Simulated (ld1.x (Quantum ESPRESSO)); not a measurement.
# Te: PAW pseudisation with LDA (PZ), fully relativistic reference atom.

```json
{
  "Element": "tellurium",
  "Generator": "ld1.x (Quantum ESPRESSO) 7.5",
  "Type": "PAW",
  "Functional": "LDA (PZ)",
  "Relativity": "fully relativistic",
  "Frozen core": "[Kr]",
  "Valence charge": "16",
  "Reference configuration": "4d10 5s2 5p4",
  "Partial waves": "5s (bound): rcut 1.20, rcutus 1.55 bohr; 5s channel at 2.1 Ry: rcut 1.20, rcutus 1.55 bohr; 5p (bound): rcut 2.25, rcutus 2.60 bohr; 5p channel at 0.05 Ry: rcut 2.25, rcutus 2.60 bohr; 4d (bound): rcut 1.20, rcutus 1.30 bohr; 4d channel at -2.65 Ry: rcut 1.20, rcutus 1.30 bohr; 4f channel at 0.05 Ry: rcut 2.10, rcutus 2.30 bohr",
  "Local potential": "all-electron potential smoothed inside 2.35 bohr (lloc = -1)",
  "Core correction": "Bessel-smoothed model core, default radius (core density twice the valence density)",
  "Augmentation charge": "PSQ, inside the norm-conserving radii"
}
```

Open shells are filled in proportion to 2j + 1 (rel_dist='average').

All-electron outer shells of the reference configuration (LDA (PZ), scalar-relativistic, ld1.x):

| shell | level (eV) | outermost node (bohr) | outermost maximum (bohr) |
| --- | --- | --- | --- |
| 4s | -163.99 | 0.38 | 0.70 |
| 4p | -114.19 | 0.38 | 0.74 |
| 4d | -41.70 | 0.36 | 0.81 |
| 5s | -15.36 | 0.91 | 1.77 |
| 5p | -6.12 | 1.00 | 2.17 |

**Question.** Does the generator finish with these settings?

**Answer.** No. ld1.x (Quantum ESPRESSO) 7.5 stopped with "run_pseudo: Errors in PS-KS equation": the pseudo-atom solver did not find the valence states with the expected number of nodes, which is the usual sign of a ghost state. Before that it printed "Warning: n=1, l=0 expected 0 nodes, found 1".

The calculation behind this lasted 1.2 s of wall time on one thread (processor not recorded).
